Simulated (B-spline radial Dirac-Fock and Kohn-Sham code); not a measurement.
These are calculated numbers from a B-spline atomic structure program; the model is multi-electron Dirac-Fock with separately optimised hole states, Breit and Lamb-shift corrections added in first order. Free neutral atoms.

**Question.** Order these X-ray lines by photon energy, lowest first.
A. Au Lγ5
B. Nb Kα1
C. Rn Lβ5
D. Mo Kα2
E. Cm Lβ2
F. Am Lγ4

**Answer.** A (12965.9 eV), C (14566.6 eV), B (16613.8 eV), D (17372.9 eV), E (18098.9 eV), F (23580.3 eV).
